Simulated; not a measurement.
Reactions of C₂H₈GaNO (`C[O][Ga]([CH3])[NH2]`).

Program: an electronic-structure code. Geometries: PBE0-D4/def2-TZVP. ΔE: electronic, gas phase. CBS: MP2 limit from def2 TZ/QZ plus the TZ coupled-cluster correction, frozen cores. This one scheme is used for every species. Double bonds are as drawn, so ΔE can hold a change between cis and trans. DFT in def2-TZVPP. def2 core potentials past Kr. For Br, Ga, Ge, Sn outer-core shells are correlated without core-valence functions, which leaves a few kJ/mol of doubt a bond. Scalar relativity is left out up to krypton. One conformer a species, not always the lowest.

| reaction | CCSD(T)/CBS(def2) (kJ/mol) |
| --- | --- |
| `C[O][Ga]([CH3])[NH2]` + `[OH][SnH2][Br]` → `[CH3][GaH][NH2]` + `C[O][SnH]([OH])[Br]` | 28 |
| `C[O][Ga]([CH3])[NH2]` + `OC(O)=CCl` → `C[O][Ga]([NH2])[Cl]` + `CC=C(O)O` | ? |
| `C[O][Ga]([CH3])[NH2]` + `C#C[SiH](O)F` → `C#C[SiH](F)OC` + `[CH3][Ga]([NH2])[OH]` | -6 |
| `C[O][Ga]([CH3])[NH2]` + `[NH2][Al]([OH])[SH]` → `C[O][Ga]([CH3])[SH]` + `[NH2][Al]([NH2])[OH]` | -24 |
| `C[O][Ga]([CH3])[NH2]` + `O[Si]Br` → `[CH3][Ga]([NH2])[OH]` + `CO[Si]Br` | -11 |
| `C[O][Ga]([CH3])[NH2]` + `[OH][GeH2][SiH](O)O` → `CO[SiH](O)[GeH2][OH]` + `[CH3][Ga]([NH2])[OH]` | -7 |
| `C[O][Ga]([CH3])[NH2]` + `F/C=C\CF` → `[CH3][Ga]([NH2])[CH2]F` + `CO/C=C/F` | ? |
| `C[O][Ga]([CH3])[NH2]` + `CO[SiH](C)Cl` → `C[O][Ga]([CH3])[Cl]` + `CO[SiH](C)N` | -28 |

Fill in the missing values. (An estimate is asked.)

The program gave: `C[O][Ga]([CH3])[NH2]` + `OC(O)=CCl` → `C[O][Ga]([NH2])[Cl]` + `CC=C(O)O`: -139.5 kJ/mol; `C[O][Ga]([CH3])[NH2]` + `F/C=C\CF` → `[CH3][Ga]([NH2])[CH2]F` + `CO/C=C/F`: +131.0 kJ/mol.

Largest T1 diagnostic: 0.013, for `C[O][Ga]([CH3])[SH]`.

Wall-clock times of runs on species here (4 to 14 atoms): PBE0-D4/def2-TZVPP single point (23 runs), 1.2 to 18 s each on 2 to 4 threads, plus one NVIDIA H100 GPU for 4 of the runs; PBE0-D4/def2-TZVP vibrational analysis (16 runs), 40 s to 3.4 min each on 2 to 4 threads, plus one NVIDIA H100 GPU for 2 of the runs. They ran on various AMD EPYC, Arm Neoverse and Intel Xeon processors (where recorded). Some hosts and some GPUs were shared, so the times are rough. The program was a development build.
